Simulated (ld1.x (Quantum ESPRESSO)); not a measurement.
# Scattering properties, ultrasoft potential for Nb

| Item | Value |
| --- | --- |
| Element | Nb (Z = 41) |
| Generator | ld1.x (Quantum ESPRESSO) 7.5 |
| Type | ultrasoft |
| Functional | LDA (PZ) |
| Relativity | scalar-relativistic |
| Frozen core | [Kr] |
| Valence charge | 5 |
| Reference configuration | 4d4 5s0.5 5p0 (charge +0.5) |
| Partial waves | 5s (bound): rcut 3.35, rcutus 3.60 bohr; 5s channel at 0.4 Ry: rcut 3.35, rcutus 3.60 bohr; 5p (bound, empty): rcut 3.05, rcutus 3.20 bohr; 5p channel at 0.65 Ry: rcut 3.05, rcutus 3.20 bohr; 4d (bound): rcut 1.70, rcutus 1.85 bohr; 4d channel at 0.05 Ry: rcut 1.70, rcutus 1.85 bohr |
| Local potential | all-electron potential smoothed inside 2.55 bohr (lloc = -2) |
| Core correction | Bessel-smoothed model core inside 1.25 bohr |
| Augmentation charge | PSQ, radius 1.65 bohr |

The phase is arctan(r·u′/u) with u = r·R(r), unwrapped; energies in Ry, scanned from -3 to 5 Ry. A pole is an energy at which the radial function vanishes at the test radius. The pseudo phase is shifted by a multiple of π to meet the all-electron one at the reference energy, and phase errors are pseudo minus all-electron; the curves can meet again beyond the range given. Levels narrower than the energy grid can be missing from the lists of poles. n/a: not evaluated, since a narrow level or a reset projector energy made the automatic matching unsafe.

```csv
channel,radius (bohr),reference energy (Ry),"poles, all-electron","poles, pseudo",unbroken range about the reference energy with phases within 0.05 rad,phase error 1 Ry above the reference energy (rad)
s,3.88,-0.51,"0.11, 3.85","0.11, 2.19, 4.24",below 1.4,-0.000
p,3.88,-0.26,"0.76, 4.66","0.76, 2.46",n/a,n/a
d,3.88,-0.46,"-0.35, 2.08","-0.35, 2.08",below 3.7,-0.000
```

Phases in the d channel:

```
E (Ry)  all-electron  pseudo
 -3.00         1.416   1.416
 -2.52         1.401   1.401
 -2.04         1.379   1.379
 -1.56         1.345   1.345
 -1.08         1.278   1.278
 -0.60         0.795   0.795
 -0.12        -1.788  -1.788
  0.36        -2.148  -2.148
  0.84        -3.815  -3.815
  1.32        -4.505  -4.505
  1.80        -4.661  -4.660
  2.28        -4.744  -4.743
  2.76        -4.819  -4.818
  3.24        -4.939  -4.934
  3.72        -5.408  -5.359
  4.20        -7.339  -7.285
  4.68        -7.672  -7.658
```

Run time: the run behind this took 5.2 s of wall time on one thread (processor not recorded).
